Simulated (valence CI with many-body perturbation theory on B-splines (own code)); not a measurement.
# Lv CXI: key properties

Calculated by configuration interaction combined with many-body perturbation theory (CI+MBPT): four valence electrons over a frozen Dirac-Fock core [He], radial functions for each j: 11 s, 11 p, 9 d, 7 f, 5 g, 2 h, 1 i, with the one-electron correlation potential Σ1 (screened to all orders), the two-electron term Σ2, the three-electron term Σ3, Breit, model QED; selected single and double excitations, second order for the rest (own B-spline code, finite nucleus).

The last digits are not significant, and no measured levels were compared; by estimate large intervals hold to a few tenths of a per cent, small ones and those within an open d or f shell to about a per cent. Among the levels kept, up to 300 cm⁻¹ of a level comes from second order outside the variational space, and about a tenth of that is noise between levels of different J, which matters for small intervals. The start configuration was taken from a lighter ion of the sequence.

Levels are named by their leading jj configuration (3d3/2^4 stands for four electrons in 3d with j = 3/2), which in mixed levels can hold well under half, so a name can repeat and another be missing.

Rates and lifetimes use the calculated energies. Strong lines usually hold to 10 to 20 %, long lifetimes can be off by a factor of two.

Q: What is the ground level?

A: (2s^2 2p1/2^2) J=0, composition 67 % 2s²2p² ³P + 33 % 2s²2p² ¹S.

Q: Name the longest-lived excited levels whose lifetime is computed, and their main decay.

A: (2s 2p1/2^2 2p3/2) J=2 at 14250 eV lives 5.08 ps, mostly by M2 to (2s^2 2p1/2^2) J=0; (2s^2 2p1/2 2p3/2) J=2 at 13768 eV lives 1.81 ps, mostly by E2 to (2s^2 2p1/2^2) J=0.

Q: How well does LS coupling describe the low levels?

A: Among the lowest 20 levels the leading LS term, summed over configurations, holds 66 % on average. For single configurations the figures are 66 % in LS and 100 % in jj coupling. Terms mix most in the J = 1 level at 28257 eV, where the leading one holds 33 %.

Q: Where does the other parity begin?

A: At (2s 2p1/2^2 2p3/2) J=2, 14250 eV.

Q: Among levels below 46069 eV, which E1 lines absorb most strongly from the ground level?

A: to (2s^2 2p1/2 3d3/2) J=1 at 0.03224 nm, f = 0.694; to (2s 2p1/2^2 2p3/2) J=1 at 0.08593 nm, f = 0.653; to (2s 2p1/2^2 3p1/2) J=1 at 0.03575 nm, f = 0.278.

Q: What is the ionisation energy?

A: 58244 eV.

Q: What are the static dipole polarisabilities of the lowest levels?

A: (2s^2 2p1/2^2) J=0 3.27e-06 bohr³, of which the core gives 1.75e-08.

Run time: the calculation behind this needed 2.5 min of wall time on one thread of Arm Neoverse V2. The host was shared with other jobs, which can slow a run.
